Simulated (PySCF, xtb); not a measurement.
Precursor series W NH2-CH3. Gas-phase values, no solvent. One relaxed conformer stands for each flexible species; it need not be the lowest.

Quantity: redistribution energy (mixed species minus the weighted end members), in kcal/mol.

Level 1: B3LYP/6-311+G** (LANL2DZ on W) // r2SCAN-D4/def2-SVP (PySCF)
Level 2: BP86/6-31G* (LANL2DZ on W) // r2SCAN-D4/def2-SVP (PySCF)
Level 3: M06-2X/6-31G* (LANL2DZ on W) // r2SCAN-D4/def2-SVP (PySCF)
Level 4: GFN2-xTB (xtb)

| species | level 1 | level 2 | level 3 | level 4 |
|---|---|---|---|---|
| 5 of 6 NH2 replaced by CH3: [W(NH2)(CH3)5] | ? | 2.78 | 1.24 | -2.52 |
| 3 of 6 NH2 replaced by CH3: [W(NH2)3(CH3)3] | -6.85 | -6.09 | -10.8 | -6.45 |
| 1 of 6 NH2 replaced by CH3: [W(NH2)5(CH3)] | -3.75 | -2.36 | ? | -2.15 |
| 2 of 6 NH2 replaced by CH3: [W(NH2)4(CH3)2] | -6.65 | ? | ? | -3.71 |
| 4 of 6 NH2 replaced by CH3: [W(NH2)2(CH3)4] | -1.43 | -0.68 | ? | -4.05 |

Q: Some entries are withheld; supply them.

A: 
- 5 of 6 NH2 replaced by CH3: [W(NH2)(CH3)5], level 1: 2.91
- 1 of 6 NH2 replaced by CH3: [W(NH2)5(CH3)], level 3: -7.85
- 2 of 6 NH2 replaced by CH3: [W(NH2)4(CH3)2], level 2: -5.70
- 2 of 6 NH2 replaced by CH3: [W(NH2)4(CH3)2], level 3: -11.0
- 4 of 6 NH2 replaced by CH3: [W(NH2)2(CH3)4], level 3: -4.58
